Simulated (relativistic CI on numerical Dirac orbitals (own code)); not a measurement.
## Electric-dipole transitions in Lr102+

Calculated at this level of theory: Dirac equation for one electron, model QED (radiative potential, 1s self-energy scaled to tabulated hydrogen-like ionisation energies) (own radial code, finite nucleus).

Configurations in the expansion: 1s, 2s, 2p, 3s, 3p, 3d, 4s, 4p, 4d, 4f, 5s, 5p, 5d, 5f, 5g, 6s, 6p, 6d. Levels of other configurations are missing.

```tsv
λ vac (Å)	Lower	Upper	A (s⁻¹)	log gf	S velocity/length
0.0915	1s 2S_1/2 [1]	2p 2P°_3/2 [4]	5.86e+16	-0.53	1.00
0.0973	1s 2S_1/2 [1]	2p 2P°_1/2 [2]	7.46e+16	-0.67	1.00
0.3442	2p 2P°_1/2 [2]	4d 2D_3/2 [12]	2.87e+15	-0.69	1.00
0.4333	2p 2P°_1/2 [2]	3d 2D_3/2 [7]	7.58e+15	-0.07	1.00
0.4393	2p 2P°_3/2 [4]	4d 2D_5/2 [15]	2.32e+15	-0.39	1.00
0.4759	2s 2S_1/2 [3]	3p 2P°_1/2 [5]	4.16e+15	-0.55	1.00
0.5864	2p 2P°_3/2 [4]	3d 2D_5/2 [9]	7.09e+15	0.34	1.00
0.6024	2p 2P°_3/2 [4]	3d 2D_3/2 [7]	1.16e+15	-0.60	1.00
0.6796	2p 2P°_3/2 [4]	3s 2S_1/2 [6]	1.57e+15	-0.66	1.00
1.1314	3d 2D_3/2 [7]	5f 2F°_5/2 [21]	5.37e+14	-0.21	1.00
1.1319	3p 2P°_3/2 [8]	5d 2D_5/2 [22]	3.91e+14	-0.35	1.00
1.1857	3d 2D_5/2 [9]	5f 2F°_7/2 [24]	5.13e+14	-0.06	1.00
1.2658	3p 2P°_1/2 [5]	4d 2D_3/2 [12]	5.19e+14	-0.30	1.00
1.4163	3s 2S_1/2 [6]	4p 2P°_1/2 [10]	5.34e+14	-0.49	1.00
1.5773	2s 2S_1/2 [3]	2p 2P°_3/2 [4]	3.30e+14	-0.31	1.00
1.6224	3d 2D_3/2 [7]	4f 2F°_5/2 [14]	1.55e+15	0.56	1.00
1.6234	3p 2P°_3/2 [8]	4d 2D_5/2 [15]	7.74e+14	0.26	1.00
1.7234	3d 2D_5/2 [9]	4f 2F°_7/2 [16]	1.54e+15	0.74	1.00
1.9288	3p 2P°_3/2 [8]	4s 2S_1/2 [11]	4.21e+14	-0.33	1.00
2.3136	4p 2P°_3/2 [13]	6d 2D_5/2 [30]	9.66e+13	-0.33	1.00
2.8031	4p 2P°_1/2 [10]	5d 2D_3/2 [19]	7.84e+13	-0.43	1.00
3.1757	4s 2S_1/2 [11]	5p 2P°_1/2 [17]	1.20e+14	-0.44	1.00
3.4883	4d 2D_3/2 [12]	5f 2F°_5/2 [21]	2.76e+14	0.48	1.00
3.4900	4p 2P°_3/2 [13]	5d 2D_5/2 [22]	1.57e+14	0.24	1.00
3.6752	4f 2F°_5/2 [14]	5g 2G_7/2 [23]	4.76e+14	0.89	1.00
3.6758	4d 2D_5/2 [15]	5f 2F°_7/2 [24]	2.91e+14	0.67	1.00
3.7620	4f 2F°_7/2 [16]	5g 2G_9/2 [25]	4.77e+14	1.01	1.00
4.2150	4p 2P°_3/2 [13]	5s 2S_1/2 [18]	1.38e+14	-0.14	1.00
4.2265	4d 2D_3/2 [12]	5p 2P°_1/2 [17]	7.51e+13	-0.40	1.00
5.1862	3p 2P°_1/2 [5]	3d 2D_3/2 [7]	4.01e+13	-0.19	1.00
5.2845	3s 2S_1/2 [6]	3p 2P°_3/2 [8]	5.47e+13	-0.04	1.00
6.4312	5p 2P°_3/2 [20]	6d 2D_5/2 [30]	4.59e+13	0.23	1.00
7.8558	5p 2P°_3/2 [20]	6s 2S_1/2 [27]	5.42e+13	0.00	1.00
7.8790	5d 2D_3/2 [19]	6p 2P°_1/2 [26]	3.48e+13	-0.19	1.00
12.512	4p 2P°_1/2 [10]	4d 2D_3/2 [12]	1.23e+13	0.06	1.00
12.746	4s 2S_1/2 [11]	4p 2P°_3/2 [13]	1.34e+13	0.12	1.00
22.385	3p 2P°_3/2 [8]	3d 2D_5/2 [9]	6.48e+11	-0.53	1.00
24.860	5p 2P°_1/2 [17]	5d 2D_3/2 [19]	4.30e+12	0.20	1.00
25.319	5s 2S_1/2 [18]	5p 2P°_3/2 [20]	4.36e+12	0.22	1.01
43.567	6p 2P°_1/2 [26]	6d 2D_3/2 [28]	1.76e+12	0.30	1.00
44.363	6s 2S_1/2 [27]	6p 2P°_3/2 [29]	1.73e+12	0.31	1.01
52.391	4p 2P°_3/2 [13]	4d 2D_5/2 [15]	2.17e+11	-0.27	1.00
101.60	5d 2D_3/2 [19]	5f 2F°_5/2 [21]	6.33e+10	-0.23	1.00
102.16	5p 2P°_3/2 [20]	5d 2D_5/2 [22]	8.05e+10	-0.12	1.00
176.79	6p 2P°_3/2 [29]	6d 2D_5/2 [30]	3.43e+10	-0.02	1.00
```

Terms are leading LS components. Brackets give the number of a level in order of energy, since labels repeat. The list gives strong lines, with weight on those to low levels. Levels whose partners in the same complex of configurations lie outside the list can be far off, and so can their lines. Rates are taken at the computed energies, electric ones in the length gauge. A velocity-to-length ratio far from 1 marks an uncertain rate.

A run of the calculation behind this took 1.5 s on one thread (processor not recorded).
